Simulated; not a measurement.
Fr LVIII, configuration [Ar] 3d10 4s2. Calculated with a radial shooting solver on a logarithmic mesh with Libxc functionals: Dirac Kohn-Sham, exchange-only PBE, spin-unpolarised, spherical densities, finite nucleus; Fermi nuclear charge, rms radius 5.6951 fm. Some entries of the table are withheld. Estimate them.

orbital  occ.  eigenvalue (eV)  <r^2> (bohr^2)  r(max) (bohr)
1s1/2       2        -104483.5       0.0003057       0.008954
2s1/2       2        -21792.33        0.004525        0.05271
2p1/2       2        -21129.00        0.003148        0.03810
2p3/2       4        -18205.25        0.004308        0.04638
3s1/2       2        -7694.389             (1)         0.1471
3p1/2       2        -7400.332             (2)         0.1364
3p3/2       4        -6706.491             (3)         0.1524
3d3/2       4        -6243.459         0.02315         0.1173
3d5/2       6        -6096.125         0.02462         0.1216
4s1/2       2        -3809.837          0.1080         0.3082

Answer. 
(1) 3s1/2 <r^2> (bohr^2): 0.02826
(2) 3p1/2 <r^2> (bohr^2): 0.02540
(3) 3p3/2 <r^2> (bohr^2): 0.03096

Timing: the calculation behind this needed 0.08 s of wall time on one thread (processor not recorded).
